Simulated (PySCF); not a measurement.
**Worked example: entropy of an ideal gas**

B(H)3(CO) (CH3BO), SMILES B.[C-]#[O+] (of its parts, which are bonded in the computed structure), neutral, multiplicity 1.

Geometry optimised at PBE-D3(BJ)/def2-TZVP. The isomer is the one that the SMILES or the coordinates give; other isomers of the formula were not compared.

PBE-D3(BJ)/def2-TZVP (PySCF) gives the harmonic wavenumbers 289, 289, 776, 776, 796, 1041, 1052, 1052, 2134, 2408, 2483, 2483 cm⁻¹ and the rotational temperatures 5.8240, 0.4238, 0.4238 K. The molar mass is 41.84 g/mol, the symmetry number 3, the spin multiplicity 1.

Task: Work out the entropy at 298.15 K and 1 atm in the rigid-rotor, harmonic-oscillator model.

Result: 
Translation (Sackur–Tetrode at 1 atm): S = R[1.5 ln M + 2.5 ln T − 1.16487] = 155.3 J/(mol K).
Rotation: q = (√π/σ) T^1.5/√(θA θB θC) = 2970, S = R[ln q + 3/2] = 79.0 J/(mol K).
Vibration: with u = 1.4388 ν/T, each mode gives R[u/(e^u − 1) − ln(1 − e^−u)]:
```json
[
 {"ν (cm⁻¹)": "289", "modes": "2", "u": "1.39", "S (J/(mol K))": "12.38"},
 {"ν (cm⁻¹)": "776", "modes": "2", "u": "3.74", "S (J/(mol K))": "1.91"},
 {"ν (cm⁻¹)": "796", "modes": "1", "u": "3.84", "S (J/(mol K))": "0.88"},
 {"ν (cm⁻¹)": "1041", "modes": "1", "u": "5.02", "S (J/(mol K))": "0.33"},
 {"ν (cm⁻¹)": "1052", "modes": "2", "u": "5.08", "S (J/(mol K))": "0.63"}
]
```
The stiffer modes add less than 0.005 each. Sum 16.1 J/(mol K).
Spin: R ln 1 = 0.0 J/(mol K).
Total 250.4 J/(mol K); the program's own thermochemistry gives 250.4. Translation makes up 62 % and vibration 6 %. Anharmonicity, hindered rotation and orbital degeneracy are left out.
